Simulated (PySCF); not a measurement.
Isomers of C8H6F2O, mass 156.039 u with the commonest isotopes. The calculation used PBE0-D3(BJ)/def2-SVP geometry optimisation, gas phase (PySCF 2.14.0). One conformer each, none proved a minimum here; rigid rotors.

Question: Order these by radius of gyration √(Σ m r²/M), largest first.
A. `Fc1cc(F)c2c(c1)CCO2`
B. `[O:1]=[CH:2][c:3]1[cH:4][cH:5][cH:6][c:7]([CH:8]([F:9])[F:10])[cH:11]1` with O1–C2–C3–C4 -179°, C6–C7–C8–F9 58°
C. `[CH:1]#[C:2][C:3]1=[C:4]([F:5])[C:6](=[O:7])[CH2:8][CH2:9][C@H:10]1[F:11]` with C3–C4–C6–O7 178°, C4–C6–C8–C9 31°, C6–C8–C9–C10 -55°, C8–C9–C10–F11 -69°
D. `FC1(F)OCc2ccccc21`

Answer: B (2.485 Å), A (2.268 Å), C (2.231 Å), D (2.129 Å).

Question: Order these by out-of-plane moment Σ m c² = (Ia + Ib − Ic)/2, largest first.
A. `Fc1cc(F)c2c(c1)CCO2`
B. `[O:1]=[CH:2][c:3]1[cH:4][cH:5][cH:6][cH:7][c:8]1[CH:9]([F:10])[F:11]` with O1–C2–C3–C4 177°, C7–C8–C9–F10 -15°
C. `FC1(F)OCC2=CC=CC=C21`
D. `[CH:1]#[C:2][C:3]1=[C:4]([F:5])[C:6](=[O:7])[CH2:8][CH2:9][C@H:10]1[F:11]` with C3–C4–C6–O7 178°, C4–C6–C8–C9 31°, C6–C8–C9–C10 -55°, C8–C9–C10–F11 -69°
E. `[O:1]=[CH:2][c:3]1[cH:4][cH:5][cH:6][c:7]([CH:8]([F:9])[F:10])[cH:11]1` with O1–C2–C3–C4 -179°, C6–C7–C8–F9 58°

Answer: C (45.34 u·Å²), E (44.88 u·Å²), D (33.95 u·Å²), B (28.38 u·Å²), A (3.19 u·Å²).

Question: Order these by rotational constant B, largest first.
A. `[CH:1]#[C:2][C:3]1=[C:4]([F:5])[C:6](=[O:7])[CH2:8][CH2:9][C@H:10]1[F:11]` with C3–C4–C6–O7 178°, C4–C6–C8–C9 31°, C6–C8–C9–C10 -55°, C8–C9–C10–F11 -69°
B. `Fc1cc(F)c2c(c1)CCO2`
C. `[O:1]=[CH:2][c:3]1[cH:4][cH:5][cH:6][c:7]([CH:8]([F:9])[F:10])[cH:11]1` with O1–C2–C3–C4 -179°, C6–C7–C8–F9 58°

Answer: A (1087 MHz), B (972.7 MHz), C (668.3 MHz).

| SMILES | point group | Ia (u·Å²) | Ib (u·Å²) | Ic (u·Å²) | κ | μa (D) | μb (D) | μc (D) |
| --- | --- | --- | --- | --- | --- | --- | --- | --- |
| O=Cc1cccc(C(F)F)c1 | Cs | 252.12 | 756.23 | 918.59 | -0.84 | 0.58 | 2.49 | 0.01 |
| C#CC1=C(F)C(=O)CC[C@H]1F | C1 | 345.99 | 464.88 | 742.98 | 0.04 | 1.63 | 2.45 | 1.74 |
| O=Cc1ccccc1C(F)F | C1 | 334.49 | 471.07 | 748.81 | -0.05 | 4.28 | 0.32 | 0.54 |
| Fc1cc(F)c2c(c1)CCO2 | – | 286.34 | 519.58 | 799.55 | -0.40 | 1.73 | 2.53 | 0.02 |
| FC1(F)OCc2ccccc21 | Cs | 236.64 | 516.05 | 662.02 | -0.69 | 3.66 | 1.26 | 0.00 |

Run times: 5 timed runs behind this (PBE0-D3(BJ)/def2-SVP geometry optimisation; inputs of 17 atoms) took 67 s to 9.3 min of wall time each (median 5.7 min), on one thread of AMD EPYC 7R43 or Intel Xeon Platinum 8488C (where recorded). Some hosts were shared with other jobs, which can slow a run.
